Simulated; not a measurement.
Values are calculated unless marked as measured or tabulated.
Spin polarisation of the 5f11 shell in the einsteinium ion Es+. Start: [Rn] 5f(up 5.5, down 5.5) 7s(up 0.5, down 0.5); electrons of 5f are moved from spin down to spin up, other shells keep equal spins. Level of theory: non-relativistic Kohn-Sham, r2SCAN, spin-polarised, spherical densities, point nucleus; meta-GGA in the generalised Kohn-Sham scheme (a radial shooting solver on a logarithmic mesh with Libxc functionals).

| moment (Bohr magnetons) | E - E(0) (eV) | e(5f up) (eV) | e(5f down) (eV) | 7s down minus up (eV) | 6p down minus up (eV) | 6s down minus up (eV) |
|---|---|---|---|---|---|---|
| 0 | 0.000 | -19.237 | -19.237 | 0.000 | 0.000 | 0.000 |
| 0.75 | -0.118 | -19.546 | -18.917 | 0.036 | 0.236 | 0.330 |
| 1.5 | -0.471 | -19.843 | -18.585 | 0.071 | 0.473 | 0.661 |
| 2.25 | -1.061 | -20.128 | -18.241 | 0.107 | 0.710 | 0.992 |
| 3 | -1.887 | -20.401 | -17.885 | 0.143 | 0.948 | 1.323 |

At moment 3 the spin-polarisation energy is -1.887 eV and the 5f exchange splitting 2.517 eV, that is 0.839 eV per Bohr magneton; E = -I m^2/4 would give I = 0.839 eV.

Cost: 5 timed runs behind this needed 0.32 to 0.33 s of wall time each (median 0.32 s), on one thread (processor not recorded).
